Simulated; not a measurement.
Reactions of `C=C[S][GeH3]`.

Isolated molecules relaxed with PBE0-D4/def2-TZVP; ΔE leaves out vibrations. CCSD(T)/CBS adds triple-zeta CCSD(T) − MP2 to the extrapolated MP2 energy (def2 sets, frozen cores). This one scheme is used for every species, atoms too. For atomizations the MP2-based limit and the directly extrapolated one differ by several kJ/mol either way, and by 10 to 25 for some Ge, Se and Sn compounds, so smaller differences from it don't rank the levels. Functionals use def2-TZVPP. No spin–orbit coupling; open shells (•) take unrestricted orbitals. Spin–orbit coupling would lower the free atoms: a little for C, S; clearly for Ge. Elements past krypton have def2 core potentials. Bonds to Br, Ge, Te are less sure, by a few kJ/mol each and by 10 to 20 or more in all where they break to atoms, as the def2 sets lack core-valence functions. Scalar relativity is left out up to krypton. One conformer a species, not always the lowest. Close contacts that the SMILES don't draw, and that count in the energies: Br···B 2.32 Å in `BCBr`.

```csv
reaction,CCSD(T)/CBS(def2) (eV)
`C=C[S][GeH3]` → 2 C• + Ge• + 6 H• + S•,35.45
`C=C[S][GeH3]` → `C=CS` + `[GeH2]`,?
`C=C[S][GeH3]` + `C=C([SiH3])[TeH]` → `C=[C]([GeH3])[TeH]` + `C=CS[SiH3]`,0.01
`C=C[S][GeH3]` + `[OH][AlH2]` → `C=C[O][AlH2]` + `[SH][GeH3]`,0.27
`C=C[S][GeH3]` → `C[CH2][Ge][SH]`,-0.82
`C=C[S][GeH3]` → `C[CH]1[S][GeH2]1`,?
`C=C[S][GeH3]` → `C[C](=S)[GeH3]`,?
`C=C[S][GeH3]` + HBr → `[GeH3][Br]` + `C=CS`,-0.35
`C=C[S][GeH3]` + `BCBr` → `B[CH]([GeH3])Br` + `C=CS`,0.60
`C=C[S][GeH3]` → `C=[C](S)[GeH3]`,0.52
```

(1) Fill in the missing values. (An estimate is asked.)

Largest T1 diagnostic: 0.014, for `C[C](=S)[GeH3]`.

Results:

(1) The calculation gave: `C=C[S][GeH3]` → `C=CS` + `[GeH2]`: +2.22 eV; `C=C[S][GeH3]` → `C[CH]1[S][GeH2]1`: -0.18 eV; `C=C[S][GeH3]` → `C[C](=S)[GeH3]`: +0.47 eV.

Wall times of runs on species here (2 to 10 atoms): PBE0-D4/def2-TZVPP single point (17 runs), 0.5 to 4.1 s each; PBE0-D4/def2-TZVP relaxation (17 runs), 2.5 s to 1.8 min each; CCSD(T)/def2-TZVPP single point (17 runs), 0.89 s to 5.1 min each; PBE0-D4/def2-TZVP vibrational analysis (13 runs), 3 s to 3.6 min each. They ran on 2 to 4 threads of various AMD EPYC, Arm Neoverse and Intel Xeon processors (where recorded). Some hosts were shared, and the program was a development build.
